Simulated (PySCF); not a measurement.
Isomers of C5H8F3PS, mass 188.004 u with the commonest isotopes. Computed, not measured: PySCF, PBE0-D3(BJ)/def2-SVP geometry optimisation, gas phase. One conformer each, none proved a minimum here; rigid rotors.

Question: Order these by dipole moment, largest first.
A. `[CH3:1][CH2:2][CH2:3][P@H:4](=[S:5])[C:6]([F:7])=[C:8]([F:9])[F:10]` with C1–C2–C3–P4 -64°, C2–C3–P4–S5 -44°, C3–P4–C6–F7 49°
B. `[CH3:1]/[CH:2]=[CH:3]/[P@@:4]([CH3:5])(=[S:6])[C:7]([F:8])([F:9])[F:10]` with C2–C3–P4–C5 -131°
C. `[CH3:1][S:2][CH2:3][P:4]([CH3:5])[C:6]([F:7])=[C:8]([F:9])[F:10]` with C1–S2–C3–P4 -177°, S2–C3–P4–C5 54°, C3–P4–C6–F7 129°

Answer: B (4.31 D), A (3.76 D), C (2.69 D).

Question: Order these by rotational constant C, smallest first.
A. `[CH3:1][S:2][CH2:3][P:4]([CH3:5])[C:6]([F:7])=[C:8]([F:9])[F:10]` with C1–S2–C3–P4 -177°, S2–C3–P4–C5 54°, C3–P4–C6–F7 129°
B. `[CH3:1]/[CH:2]=[CH:3]/[P@@:4]([CH3:5])(=[S:6])[C:7]([F:8])([F:9])[F:10]` with C2–C3–P4–C5 -131°
C. `[CH3:1][CH2:2][CH2:3][P@H:4](=[S:5])[C:6]([F:7])=[C:8]([F:9])[F:10]` with C1–C2–C3–P4 -64°, C2–C3–P4–S5 -44°, C3–P4–C6–F7 49°

Answer: C (496.3 MHz), A (564.1 MHz), B (615.2 MHz).

Question: Order these by out-of-plane moment Σ m c² = (Ia + Ib − Ic)/2, smallest first.
A. `[CH3:1]/[CH:2]=[CH:3]/[P@@:4]([CH3:5])(=[S:6])[C:7]([F:8])([F:9])[F:10]` with C2–C3–P4–C5 -131°
B. `[CH3:1][S:2][CH2:3][P:4]([CH3:5])[C:6]([F:7])=[C:8]([F:9])[F:10]` with C1–S2–C3–P4 -177°, S2–C3–P4–C5 54°, C3–P4–C6–F7 129°
C. `[CH3:1][CH2:2][CH2:3][P@H:4](=[S:5])[C:6]([F:7])=[C:8]([F:9])[F:10]` with C1–C2–C3–P4 -64°, C2–C3–P4–S5 -44°, C3–P4–C6–F7 49°

Answer: B (116.89 u·Å²), C (142.27 u·Å²), A (146.13 u·Å²).

```tsv
SMILES	point group	Ia (u·Å²)	Ib (u·Å²)	Ic (u·Å²)	κ	μa (D)	μb (D)	μc (D)
CSCP(C)C(F)=C(F)F	C1	444.95	684.70	895.87	-0.39	2.54	0.16	0.87
CCC[P@H](=S)C(F)=C(F)F	C1	333.54	969.34	1018.33	-0.95	0.12	3.44	1.53
C/C=C/[P@@](C)(=S)C(F)(F)F	C1	422.22	691.50	821.47	-0.60	2.35	2.37	2.73
```

Cost: 3 timed runs behind this (PBE0-D3(BJ)/def2-SVP geometry optimisation; inputs of 18 atoms) took 4.1 to 7.2 min of wall time each, on one thread of Arm Neoverse N1 or Arm Neoverse V2. The hosts were shared with other jobs.
